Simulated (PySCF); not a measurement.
Cl2Sc, charge +1. Atoms are numbered in the order given.

```xyz
3

Sc     0.0000     0.0000     0.7329
Cl     0.0000    -1.8484    -0.4526
Cl     0.0000     1.8484    -0.4526
```
Charge +1, spin multiplicity 1.

Coordinates come from a B3LYP-D3(BJ)/def2-TZVP optimisation. The multiplicity is an assumed one; other spin states were not compared. The isomer is the one that the SMILES or the coordinates give; other isomers of the formula were not compared.

All values below come from PBE/def2-TZVPD in PySCF.

Mulliken values depend strongly on the basis, most of all with diffuse functions as here. ESP charges are fitted to the potential on shells at 1.4 to 2.0 van der Waals radii. Atomic charges (e):

```csv
atom,IAO,meta-Löwdin,Mulliken,ESP fit
Sc1,1.29,1.30,1.40,1.40
Cl2,-0.14,-0.15,-0.20,-0.20
Cl3,-0.14,-0.15,-0.20,-0.20
```
